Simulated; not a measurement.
Program: an electronic-structure code.

Input file:

```yaml
crystal:
  lattice:
    - [5.637839, 0.0, 0.0]
    - [0.0, 5.637839, 0.0]
    - [0.0, 0.0, 5.637839]
  atoms:
    - { symbol: O, position: [-0.00205696, 0.4916404, 0.32507716] }
    - { symbol: H, position: [0.12630656, 0.40774416, 0.41287924] }
    - { symbol: H, position: [-0.1345619, 0.5592771, 0.43123724] }
    - { symbol: O, position: [0.73100316, 0.69102314, 0.6036071] }
    - { symbol: H, position: [0.71340179, 0.60816305, 0.76457123] }
    - { symbol: H, position: [0.82761927, 0.85022002, 0.57525981] }
    - { symbol: O, position: [0.5151794, -0.03485928, 0.14932543] }
    - { symbol: H, position: [0.64809495, 0.06384359, 0.06082799] }
    - { symbol: H, position: [0.47598518, 0.05700873, 0.29355019] }
    - { symbol: O, position: [0.17868808, 0.22560379, 0.87645947] }
    - { symbol: H, position: [0.31525193, 0.26379233, 0.76148156] }
    - { symbol: H, position: [0.28715334, 0.13970255, 1.00650394] }
    - { symbol: O, position: [0.54813629, 0.52011488, 0.0577427] }
    - { symbol: H, position: [0.49862731, 0.69878194, 0.11652076] }
    - { symbol: H, position: [0.41893397, 0.538153, -0.0552203] }
    - { symbol: O, position: [0.74370104, 0.17705936, 0.79295079] }
    - { symbol: H, position: [0.90234321, 0.14620331, 0.74052616] }
    - { symbol: H, position: [0.61480609, 0.20757662, 0.65502105] }
    - { symbol: Li, position: [0.88572076, 0.36723248, 0.01466152] }
    - { symbol: O, position: [0.40496294, 0.2493231, 0.50035925] }
    - { symbol: H, position: [0.47164529, 0.41162274, 0.43735113] }
basis:
  ecutwfc: 420.0
kpoints:
  mp_grid: { grid: [1, 1, 1] }
hamiltonian:
  xc: lda
scf:
  occupations: { method: fermi_dirac, width: 0.05 }
  lower_state_search: "off"
  max_iter: 65
md:
  timestep: 0.5
  n_steps: 25
  ensemble: nvt
  temperature: 1500.0
  initial_velocities: maxwell_boltzmann
  seed: 517256
  nose_hoover: { tau: 5.0, chain_length: 1 }
```

Launched with:

```bash
$ dft run input.yaml --threads 1 --pin off --max-ram 3072MiB --backend cpu --events-out ev --progress --plain --runs-dir out
```

Problem. What happens when this is run?

Solution. The input was rejected before any iteration.

```
Error: YAML parse error: error: line 41 column 13: unknown variant `nvt`, expected one of nve, nve_milne, nvt_langevin, nvt_nose_hoover, npt_langevin
  --> <input>:41:13
   |
39 |   timestep: 0.5
40 |   n_steps: 25
41 |   ensemble: nvt
   |             ^ unknown variant `nvt`, expected one of nve, nve_milne, nvt_langevin, nvt_nose_hoover, npt_langevin
42 |   temperature: 1500.0
43 |   initial_velocities: maxwell_boltzmann
```

The LDA dynamics run behind this (21 atoms in its input) lasted 0.04 s of wall time on one thread of Arm Neoverse N1. The host was shared, so the time is rough. The program was a development build.
